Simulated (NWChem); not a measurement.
|  | SMILES | formula | geometry optimised at |
|---|---|---|---|
| A | CB(O)N=C=O | C2H4BNO2 | PBE0/def2-SVP |
| B | [F][Al]([Cl])[I] | AlIClF | PBE0/def2-SVP |
| C | [F][Sr][Cl] | SrClF | PBE0/def2-SVP |
| D | [Be]([OH])[F] | BeHOF | PBE-D3(BJ)/def2-SVP |

**Question.** Rank by dipole moment, lowest first, as NWChem gives it at LDA (Slater exchange, PW92)/def2-SVP; def2 core potentials past Kr. Flexible species stand in one conformer each, which need not be the lowest.

**Answer.** B (0.84 D), D (2.38 D), A (3.53 D), C (5.10 D)
